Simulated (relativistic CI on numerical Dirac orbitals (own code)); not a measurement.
## Cn XLVI: q coefficients and field-shift factors

Computed by Dirac-Coulomb-Breit CI, KLI orbitals optimised for each configuration, derivatives by finite differences, unscaled Slater integrals, QED left out (own radial code, finite nucleus).

CI space (outside the closed core [Kr] 4d10 4f14): 5s2.5p5, 5s2.5p4.5d, 5s.5p6, 5s2.5p4.5f, 5s.5p5.5d, 5s.5p5.5f. Double excitations out of closed p, d and f shells are left out; levels of such configurations are missing from the list, as are those of other unlisted configurations, and high levels can miss mixing partners.

With x = (α/α₀)² − 1 an excitation energy changes as ω = ω₀ + qx; K = 2q/ω₀ is the relative enhancement. Terms are leading LS components, so labels can repeat. The field-shift factor is F = δν/δ⟨r²⟩ for the transition from the lowest level.

Lowest level 5s2.5p5 2P°_3/2.

```csv
Level,ω₀ (cm⁻¹),q (cm⁻¹),K,F (GHz/fm²)
5s2.5p4.5d 4D_3/2,1325163,92020,0.139,298
5s2.5p4.5d 4D_5/2,1349739,100600,0.149,298
5s2.5p4.5d 4P_1/2,1353806,101100,0.149,253
5s2.5p4.5d 2F_7/2,1361070,93240,0.137,292
5s2.5p4.5d 2D_3/2,1425556,98580,0.138,302
5s2.5p4.5d 2F_7/2,1676637,449800,0.537,420
5s2.5p4.5d 4F_9/2,1682382,449000,0.534,417
5s2.5p4.5d 2P_1/2,1722343,468000,0.543,244
5s2.5p4.5d 2D_5/2,1781144,450400,0.506,439
5s2.5p4.5d 2P_3/2,1831746,459100,0.501,414
5s2.5p4.5d 2D_5/2,1860652,463100,0.498,388
5s2.5p5 2P°_1/2,2116230,3.721e+06,3.52,-7450
5s.5p6 2S_1/2,3099179,3.925e+06,2.53,-30600
```

At this charge energies of transitions that change n are usually good to better than 1 %, and those within a shell (Δn = 0) to a few per cent.
